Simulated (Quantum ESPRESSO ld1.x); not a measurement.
Results of a calculation; reference values are marked as such.
U79+, 13 electrons, occupied as [Ne] 3s2 3p1. Level of theory: scalar-relativistic Kohn-Sham, LDA (Slater exchange, Perdew-Zunger correlation), spin-polarised, spherical densities, point nucleus; open shells are filled with parallel spins first (ld1.x of Quantum ESPRESSO 7.5).

Unscreened Slater integrals over Kohn-Sham orbitals (hartree). They are taken over the spin-up orbitals. Empty in this configuration: 3d, 4s.

| integral | value |
|---|---|
| F0(4s,4s) | 3.4905 |
| F0(4s,3d) | 4.3420 |
| G2(4s,3d) | 0.43393 |
| F0(4s,3p) | 4.2486 |
| G1(4s,3p) | 0.46098 |
| F0(4s,3s) | 4.2533 |
| G0(4s,3s) | 0.35768 |
| F0(3d,3d) | 7.3331 |
| F2(3d,3d) | 3.8196 |
| F4(3d,3d) | 2.4785 |
| F0(3d,3p) | 6.7902 |
| F2(3d,3p) | 3.2448 |
| G1(3d,3p) | 3.3780 |
| G3(3d,3p) | 2.2916 |
| F0(3d,3s) | 6.8202 |
| G2(3d,3s) | 2.7500 |
| F0(3p,3p) | 6.4908 |
| F2(3p,3p) | 3.2207 |
| F0(3p,3s) | 6.4998 |
| G1(3p,3s) | 4.2164 |
| F0(3s,3s) | 6.5257 |

Derived for the open shells (J is the average intra-shell exchange parameter used in DFT+U). 3p: J = F2/5 = 0.6441 hartree.

The calculation behind this took 0.61 s of wall time on one thread (processor not recorded).
